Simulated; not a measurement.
**Match the barriers**

Saddle point of CH₆AlFO, closed shell (CH₄AlF ([CH3][AlH][F]) + H₂O → CH₄AlFO ([CH3][Al]([OH])[F]) + H₂; bonds formed: H2–H5; dative contacts that become bonds: Al1–O6; bonds broken: Al1–H2, H5–O6), PBE0-D4/def2-TZVP structure:

Al1  (-0.479, -0.021, -0.178)
H2  (-0.478, 1.686, -0.635)
C3  (0.378, -0.433, 1.502)
F4  (-1.942, -0.676, -0.604)
H5  (0.082, 1.168, -1.392)
O6  (0.566, 0.090, -1.704)
H7  (1.335, 0.087, 1.604)
H8  (-0.248, -0.149, 2.352)
H9  (0.573, -1.506, 1.589)
H10  (0.214, -0.246, -2.534)
(Å)

Basis: def2-TZVPP, with def2-QZVPP for the basis limit; cores frozen in the correlated methods. Extrapolation: Hartree–Fock as exp(−7.88 √X), correlation as X^−2.97. Four methods, as single points on the PBE0-D4 structures, gave these electronic barriers from the start structure: 12.61, 14.40, 15.91, 26.80 kcal/mol.

The methods were, in alphabetical order, BLYP-D4, HF, MP2, PBE0-D4. Which gave which? (A judgement: the text doesn't fix the answer.)

By the calculation: BLYP-D4 12.61; PBE0-D4 14.40; MP2 15.91; HF 26.80 kcal/mol. For comparison, CCSD(T) at an estimated basis limit (MP2 extrapolated from triple and quadruple zeta, plus CCSD(T) − MP2 in triple zeta) gives 17.24 kcal/mol.

The T1 diagnostic stays at or below 0.012.

The step is the kind of ligand exchange by which a precursor binds to a hydroxyl group, or is hydrolysed, in atomic layer deposition of oxides.

Labels in which every atom is bracketed show which atoms are joined, not bond orders.

For scale, one of the runs: CCSD(T)/def2-TZVPP, 219 basis functions, launched by `dft run in.yaml --threads 4 --pin off --events-out ev --progress --plain --max-ram 9574MiB`. The run took 41 s on 4 CPU threads of an Intel Xeon Platinum 8488C (shared host), with 3.4 GiB of host memory at its peak.
